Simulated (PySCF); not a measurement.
Caution: the restricted solution is unstable towards spin-unrestricted or complex orbitals, so a lower solution exists and this singlet may not be the ground state.  The multiplicity was assumed; other spin states weren't computed. The geometry has D7h symmetry (within 0.05 Å) and had no frequency check at the DFT level, so a distortion to lower symmetry isn't ruled out.

```xyz
14

C      2.8564    -0.0054    -0.0026
C      2.6447     1.2675    -0.0048
C      1.7852     2.2301    -0.0067
C      0.6581     2.8583    -0.0078
C     -0.6303     2.7866    -0.0067
C     -1.8242     2.2967    -0.0045
C     -2.5711     1.2444    -0.0010
C     -2.9325     0.0056     0.0026
C     -2.5759    -1.2346     0.0059
C     -1.8330    -2.2897     0.0082
C     -0.6410    -2.7842     0.0080
C      0.6472    -2.8608     0.0063
C      1.7768    -2.2369     0.0033
C      2.6398    -1.2775    -0.0002
```

Charge 0, multiplicity 1.

Task: Give the Mulliken and meta-Löwdin atomic charges from CAM-B3LYP-D3(BJ)/def2-SVP // B3LYP-D3(BJ)/def2-SVP run with PySCF 2.14.0.

Result: 
```csv
atom,Mulliken (e),meta-Löwdin (e)
C1,0.22,0.05
C2,-0.22,-0.05
C3,0.22,0.05
C4,-0.22,-0.05
C5,0.22,0.05
C6,-0.22,-0.05
C7,0.22,0.05
C8,-0.22,-0.05
C9,0.22,0.05
C10,-0.22,-0.05
C11,0.22,0.05
C12,-0.22,-0.05
C13,0.22,0.05
C14,-0.22,-0.05
```
